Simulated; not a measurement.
Reactions of CH$_{6}$ClFSi$_{2}$, SMILES `FC([SiH3])[SiH2]Cl`.

Computed with an electronic-structure code on PBE0-D4/def2-TZVP structures; ΔE is electronic, products minus reactants. CBS: MP2 limit from def2 TZ/QZ plus the TZ coupled-cluster correction, frozen cores. This one scheme is used for every species. For Ga outer-core shells are correlated without core-valence functions, which leaves a few kJ/mol of doubt a bond. Scalar relativity is left out up to krypton. Each species was taken in one conformer, which may not be the lowest.

Task: Order these by ΔE at CCSD(T)/CBS, lowest first. (Estimate.)
A. `FC([SiH3])[SiH2]Cl` + `[SiH3]S` → `[SiH3]S[SiH2]Cl` + `FC[SiH3]`
B. `FC([SiH3])[SiH2]Cl` + H₂S → `FC([SiH3])[SiH2]S` + HCl
C. `FC([SiH3])[SiH2]Cl` + `[GaH3]` → `F[CH]([GaH2])[SiH2]Cl` + SiH₄
D. `FC([SiH3])[SiH2]Cl` + `BN(C)[SiH3]` → `BN([SiH3])[SiH2]Cl` + `CC(F)[SiH3]`
E. `FC([SiH3])[SiH2]Cl` + `N#CO` → `N#COC(F)[SiH3]` + `[SiH3]Cl`

Result: D (-110.9 kJ/mol), A (-79.5 kJ/mol), C (-8.0 kJ/mol), B (+34.7 kJ/mol), E (+51.9 kJ/mol).

Largest T1 diagnostic: 0.014, for `N#CO`.

Wall times of runs on species here (2 to 12 atoms): PBE0-D4/def2-TZVP relaxation (16 runs), 0.6 to 76 s each; PBE0-D4/def2-TZVP vibrational analysis (11 runs), 1.5 s to 3.8 min each. They ran on 2 to 4 threads of various AMD EPYC, Arm Neoverse and Intel Xeon processors (where recorded). Some hosts were shared, and the program was a development build.
